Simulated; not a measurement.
Initial-state core-level shifts of the nobelium ion No3+ when its valence configuration changes from [Rn] 5f13. Calculated with a radial shooting solver on a logarithmic mesh with Libxc functionals: Dirac Kohn-Sham, BLYP, spin-unpolarised, spherical densities, finite nucleus; open shells fill j = l - 1/2 first; Fermi nuclear charge, rms radius 5.9 fm (estimated from 0.836 A^(1/3) + 0.57 fm). Shifts are changes of the shell-averaged eigenvalues in eV (positive: less bound); the change of the density at the nucleus, which sets a Mossbauer isomer shift, is in e/bohr^3, on a base of 1.45e+07.

| valence | 4p | 4d | 5s | 6s | density at nucleus |
|---|---|---|---|---|---|
| 5f11 7p2 | -19.748 | -19.739 | -19.436 | -14.535 | +807 |
| 5f10 6d1 7p2 | -26.887 | -26.868 | -26.327 | -18.552 | +1113 |
| 5f12 7s1 | -8.590 | -8.588 | -8.476 | -6.240 | +965 |
| 5f12 7p1 | -9.594 | -9.592 | -9.478 | -7.229 | +372 |
| 5f10 7s1 7p2 | -29.441 | -29.424 | -28.849 | -20.961 | +2028 |
| 5f11 7s1 7p1 | -18.782 | -18.774 | -18.473 | -13.597 | +1467 |
| 5f12 6d1 | -6.405 | -6.400 | -6.295 | -4.040 | +248 |
| 5f8 6d1 7s2 7p2 | -47.367 | -47.318 | -45.995 | -31.436 | +3840 |
| 5f11 6d1 7s1 | -15.407 | -15.397 | -15.118 | -10.306 | +1276 |

Cost: 10 timed runs behind this took 0.26 to 0.29 s of wall time each (median 0.27 s), on one thread (processor not recorded).
